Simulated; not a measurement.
Q: Hs2+, configuration [Rn] 5f14 6d5 7s1. All-electron calculation, non-relativistic Kohn-Sham, PBE, spin-polarised, spherical densities, point nucleus; open shells are filled with parallel spins first (spin-orbit coupling, left out, can overturn this in heavy ions); relativity is left out, which matters for an element this heavy. Program: a radial shooting solver on a logarithmic mesh with Libxc functionals. Some entries of the table are withheld. Estimate them.

orbital,occ.,eigenvalue (hartree),<1/r> (bohr^-1),<r^2> (bohr^2)
1s up,1,-5151.138,107.4,0.0002612
1s down,1,-5151.138,107.4,0.0002612
2s up,1,-923.6072,25.65,0.003963
2s down,1,-923.5998,25.65,0.003963
2p up,3,-898.3919,25.71,0.002898
2p down,3,-898.3862,25.71,0.002898
3s up,1,-246.0237,10.25,0.02331
3s down,1,-246.0209,10.25,0.02331
3p up,3,-233.2394,10.22,0.02110
3p down,3,-233.2368,10.22,0.02110
3d up,5,-209.3413,10.19,0.01573
3d down,5,-209.3369,10.19,0.01573
4s up,1,-68.19392,4.792,0.09907
4s down,1,-68.18968,4.792,0.09906
4p up,3,-61.95657,4.725,0.09785
4p down,3,-61.95195,4.725,0.09784
4d up,5,-50.23925,4.598,0.09345
4d down,5,-50.23358,4.598,0.09345
4f up,7,-33.75122,4.413,0.08058
4f down,7,-33.74586,4.413,0.08057
5s up,1,-16.44585,2.338,0.3841
5s down,1,-16.43571,2.337,0.3841
5p up,3,-13.77395,2.253,0.4068
5p down,3,-13.76391,2.253,0.4067
5d up,5,-8.94799,2.070,0.4665
5d down,5,-8.93701,2.071,0.4658
6s up,1,-3.05402,1.020,1.795
6s down,1,-2.95925,1.032,1.764
5f up,7,-2.90575,1.697,0.6813
5f down,7,-2.88485,1.704,0.6719
6p up,3,-2.23078,(1),2.161
6p down,3,-2.12176,(2),2.123
6d up,5,-0.98534,0.6989,3.757
6d down,0,-0.85578,0.7019,3.787
7s up,1,-0.69621,0.4141,10.14

A: 
(1) 6p up <1/r> (bohr^-1): 0.9251
(2) 6p down <1/r> (bohr^-1): 0.9371

The run behind this needed 0.34 s on one thread (processor not recorded).
